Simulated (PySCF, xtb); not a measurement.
Acid–base and redox partners of c1cnccn1. All species are isolated molecules in the gas phase. One relaxed conformer stands for each flexible species; it need not be the lowest. Strings in code marks are SMILES.

Quantity: proton affinity at 298 K, in kcal/mol. Enthalpy corrections at 298 K come from GFN2-xTB frequencies (xtb).

Level 1: B3LYP/3-21G // PBE0-D3(BJ)/def2-TZVP (PySCF)
Level 2: B3LYP/6-311+G** // PBE0-D3(BJ)/def2-TZVP (PySCF)
Level 3: B3LYP/6-31G* // PBE0-D3(BJ)/def2-TZVP (PySCF)
Level 4: HF/STO-3G // PBE0-D3(BJ)/def2-TZVP (PySCF)

```json
[
 {"species": "proton added at C1: `C1N=CC=N[CH+]1`", "level 1": "164.3", "level 2": "161.1", "level 3": "165.5", "level 4": "190.2"}
]
```
